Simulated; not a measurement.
Results at the PBE0-D4/def2-TZVP geometry: LUMO energy (PBE0/def2-TZVPP) 0.56 eV; HOMO energy (B3LYP/def2-TZVPP) -6.54 eV; HOMO–LUMO gap (PBE/def2-TZVPP) 5.14 eV.

Each molecule was computed in one conformer, which needn't be the lowest.

Task: Which molecule gave them?
A. `CC(C)N[SiH3]`
B. `C[SiH2]N(C)C`
C. `C[SiH2]O`
D. `CO[SiH](N)F`

Result: A. The others give `C[SiH2]O`: 0.48, -8.21, 6.55; `C[SiH2]N(C)C`: 1.04, -6.06, 5.17; `CO[SiH](N)F`: 0.99, -7.65, 6.56.

B3LYP here is the variant with VWN-RPA as its local correlation; programs differ in this.

Wall-clock times of runs on species here: PBE0-D4/def2-TZVP vibrational analysis (4 runs), 87 s to 5.1 min each. They ran on 2 to 4 threads of AMD EPYC 7R13 or Intel Xeon Platinum 8259CL (where recorded), plus one NVIDIA H100 GPU for one of the runs. Some shared hosts and GPUs; development build.
